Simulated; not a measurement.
Cr IV, 21 electrons, occupied as [Ar] 3d3.

Calculated with a radial shooting solver on a logarithmic mesh with Libxc functionals: scalar-relativistic Kohn-Sham, r2SCAN, spin-unpolarised, spherical densities, finite nucleus; meta-GGA in the generalised Kohn-Sham scheme; Fermi nuclear charge, rms radius 3.6452 fm.

Energy parts (hartree):
total: -1048.74430
kinetic: 1059.48430
electron-nucleus: -2472.39764
Hartree: 411.89470
exchange-correlation: -47.72566

Orbitals (lengths in bohr, moments of r in powers of bohr; <r^-3> diverges for s and p1/2; r(max) is where P^2 peaks):
| orbital | occ. | eigenvalue (hartree) | <r^2> | <r^-3> | r(max) | <1/r> |
|---|---|---|---|---|---|---|
| 1s | 2 | -218.3983 | 0.005436 | - | 0.04161 | 23.88 |
| 2s | 2 | -26.31099 | 0.1010 | - | 0.2432 | 5.070 |
| 2p | 6 | -22.29840 | 0.08298 | 362.2 | 0.1978 | 4.954 |
| 3s | 2 | -4.24074 | 0.9072 | - | 0.7722 | 1.584 |
| 3p | 6 | -3.13089 | 1.031 | 44.55 | 0.7915 | 1.456 |
| 3d | 3 | -1.42488 | 1.517 | 3.940 | 0.7964 | 1.164 |

The highest occupied level is 3d at -38.773 eV. The electron density at the nucleus is 1.15e+04 e/bohr^3 (large components only). For comparison, the ionisation energy in NIST's Atomic Spectra Database is 49.16 eV (semi-empirical). In exact Kohn-Sham theory the highest level is minus the ionisation energy, but local and semilocal functionals leave it too shallow, through self-interaction and a potential that decays too fast; potentials with the right tail come closer. The density falls to 0.001 e/bohr^3 at r = 2.78 bohr. Summed over all electrons, <r^2> = 13.26 bohr^2, which gives a Langevin (diamagnetic) susceptibility term of -10.5 x 10^-6 cm^3/mol.

Beside tabulated values, note that spin-unpolarised runs miss the spin-polarisation part of the exchange energy of open shells.

The calculation behind this took 0.09 s of wall time on one thread (processor not recorded).
